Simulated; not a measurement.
Values are calculated unless marked as measured or tabulated.
Q: No95+, 7 electrons, occupied as [He] 2s2 2p3 (the NIST ground configuration). Code: a radial shooting solver on a logarithmic mesh with Libxc functionals. Model: scalar-relativistic Kohn-Sham, r2SCAN, spin-polarised, spherical densities, finite nucleus; open shells are filled with parallel spins first (spin-orbit coupling, left out, can overturn this in heavy ions); meta-GGA in the generalised Kohn-Sham scheme; Fermi nuclear charge, rms radius 5.9 fm (estimated from 0.836 A^(1/3) + 0.57 fm). Some entries of the table are withheld. Estimate them.

orbital,occ.,eigenvalue (Ry),<r^2> (bohr^2)
1s up,1,-11952.27,0.0001919
1s down,1,-11944.01,0.0001916
2s up,1,-2986.610,0.002706
2s down,1,-2972.861,0.002716
2p up,3,-2551.404,(1)
2p down,0,-2535.987,(2)
3s up,0,-1232.313,0.01518
3s down,0,-1223.690,0.01513
3p up,0,-1105.835,0.01612
3p down,0,-1096.196,0.01608

A: 
(1) 2p up <r^2> (bohr^2): 0.002523
(2) 2p down <r^2> (bohr^2): 0.002537

Time and hardware: the calculation behind this took 0.08 s of wall time on one thread (processor not recorded).
